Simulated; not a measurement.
Rf9+, 95 electrons, occupied as [Rn] 5f9.

All-electron calculation, scalar-relativistic Kohn-Sham, r2SCAN, spin-polarised, spherical densities, finite nucleus; open shells are filled with parallel spins first (spin-orbit coupling, left out, can overturn this in heavy ions); meta-GGA in the generalised Kohn-Sham scheme; Fermi nuclear charge, rms radius 5.95 fm (estimated from 0.836 A^(1/3) + 0.57 fm). Program: a radial shooting solver on a logarithmic mesh with Libxc functionals.

Energy parts (eV):
| part | energy |
|---|---|
| total | -1046096.98 |
| kinetic | 1308710.74 |
| electron-nucleus | -2705554.15 |
| Hartree | 366701.40 |
| exchange-correlation | -15954.97 |

Orbitals (lengths in bohr, moments of r in powers of bohr; r(max) is where P^2 peaks):
| orbital | occ. | eigenvalue (eV) | r(max) |
|---|---|---|---|
| 1s up | 1 | -157964.7 | 0.006350 |
| 1s down | 1 | -157964.7 | 0.006350 |
| 2s up | 1 | -31210.14 | 0.03946 |
| 2s down | 1 | -31210.13 | 0.03946 |
| 2p up | 3 | -24622.14 | 0.03520 |
| 2p down | 3 | -24622.11 | 0.03520 |
| 3s up | 1 | -8315.676 | 0.1129 |
| 3s down | 1 | -8314.113 | 0.1129 |
| 3p up | 3 | -6530.939 | 0.1190 |
| 3p down | 3 | -6529.230 | 0.1190 |
| 3d up | 5 | -5267.397 | 0.09810 |
| 3d down | 5 | -5266.071 | 0.09809 |
| 4s up | 1 | -2390.747 | 0.2502 |
| 4s down | 1 | -2390.060 | 0.2502 |
| 4p up | 3 | -1809.305 | 0.2736 |
| 4p down | 3 | -1808.932 | 0.2736 |
| 4d up | 5 | -1325.394 | 0.2761 |
| 4d down | 5 | -1324.866 | 0.2761 |
| 4f up | 7 | -850.2856 | 0.2351 |
| 4f down | 7 | -849.0208 | 0.2353 |
| 5s up | 1 | -687.2507 | 0.5061 |
| 5s down | 1 | -683.2483 | 0.5050 |
| 5p up | 3 | -498.7647 | 0.5689 |
| 5p down | 3 | -493.4452 | 0.5674 |
| 5d up | 5 | -327.1118 | 0.6278 |
| 5d down | 5 | -321.2190 | 0.6263 |
| 5f up | 7 | -165.2556 | 0.7144 |
| 5f down | 2 | -159.7029 | 0.7148 |
| 6s up | 1 | -216.6748 | 1.012 |
| 6s down | 1 | -213.0692 | 1.017 |
| 6p up | 3 | -162.0028 | 1.185 |
| 6p down | 3 | -159.7642 | 1.193 |
| 6d up | 0 | -111.0039 | 1.430 |
| 6d down | 0 | -109.5118 | 1.440 |
| 7s up | 0 | -95.5867 | 1.974 |
| 7s down | 0 | -94.1512 | 1.981 |

The highest occupied level is 5f down at -159.70 eV. The spin density at the nucleus is -25.1 e/bohr^3 (1s 0.2, 2s -5.2, 3s -85.2, 4s 107.5, 5s -254.5, 6s 212.2). For comparison, the ionisation energy in NIST's Atomic Spectra Database is 169 eV (theoretical). In exact Kohn-Sham theory the highest level is minus the ionisation energy, but local and semilocal functionals leave it too shallow, through self-interaction and a potential that decays too fast; potentials with the right tail come closer.

Timing: the run behind this took 0.3 s of wall time on one thread (processor not recorded).
